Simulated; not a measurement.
CH3FOSSi, SMILES `O[Si]1(F)CS1` at its PBE0-D4/def2-TZVP geometry, where that method's forces vanish. Total charge 0; spin multiplicity 1.

```xyz
8

O     0.1335    0.9139    1.6996
Si    0.5279   -0.0303    0.4432
F     1.5483   -1.0809    1.0323
C    -0.5965   -0.5629   -0.8738
S     0.7275    0.6909   -1.4722
H    -0.2639    1.7620    1.4929
H    -1.6021   -0.1639   -0.9673
H    -0.4747   -1.5290   -1.3547
```

Q: What forces (eV/Å) does ωB97M-V/def2-TZVPP give on these atoms? (An estimate is asked.)

A: Computed: 
```
O1  -0.043  0.099  0.034
Si2 -0.095 -0.005 -0.121
F3   0.097 -0.097  0.042
C4  -0.105 -0.086 -0.010
S5   0.055  0.060 -0.035
H6   0.010 -0.024  0.025
H7   0.097 -0.040  0.010
H8  -0.016  0.093  0.055
```

Wall-clock times of runs on this molecule (8 atoms): PBE0-D4/def2-TZVPP single point, 3.9 s; PBE0-D4/def2-TZVP vibrational analysis, 2.7 min. They ran on 2 threads of Arm Neoverse V2. The hosts were shared, and the program was a development build.
